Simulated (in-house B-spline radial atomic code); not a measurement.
A radial electron density 4πr²n(r) was computed for an atom or ion in its tabulated ground configuration with an all-electron radial atomic-structure program (B-spline basis); method: Dirac-Kohn-Sham RPBE, spherical fractional occupations. Columns: r (bohr), 4πr²n(r) (electrons per bohr), bar.

```
0.000352    4.947 #
0.000446    7.012 ##
0.000565    9.856 ##
0.000716    13.75 ###
0.000907    18.99 #####
 0.00115    25.99 #######
 0.00145    34.86 #########
 0.00184    46.43 ############
 0.00233    60.49 ###############
 0.00295    76.92 ###################
 0.00374    95.04 ########################
 0.00474    113.1 #############################
   0.006    128.4 ################################
  0.0076    138.2 ###################################
 0.00962    140.1 ###################################
  0.0122    134.4 ##################################
  0.0154    126.1 ################################
  0.0195    123.5 ###############################
  0.0248    134.8 ##################################
  0.0313    156.8 ########################################
  0.0397    174.4 ############################################
  0.0503    169.8 ###########################################
  0.0637      149 ######################################
  0.0806    142.7 ####################################
   0.102    161.8 #########################################
   0.129    167.4 ##########################################
   0.164    131.6 #################################
   0.207    103.8 ##########################
   0.263    116.5 #############################
   0.333    115.8 #############################
   0.421    76.44 ###################
   0.534    45.16 ###########
   0.676    37.42 #########
   0.856    28.86 #######
    1.08    17.69 ####
    1.37    11.32 ###
    1.74    7.653 ##
     2.2    4.308 #
    2.79     2.12 #
    3.53    1.206 
    4.47   0.7083 
    5.66   0.3094 
    7.17  0.09176 
    9.08  0.01715 
    11.5 0.001664 
    14.6 7.995e-05
```

(1) Which atom or ion is it?
A. Ac
B. Pu+
C. Pa
D. U

Results:

(1) C. The area under the curve, ∫4πr²n dr = ∫r·4πr²n d(ln r) on this logarithmic grid, is 91 electrons, which only this option has. The configuration is [Rn] 5f2 6d1 7s2.

The calculation behind this needed 4.1 s of wall time on one thread (processor not recorded).
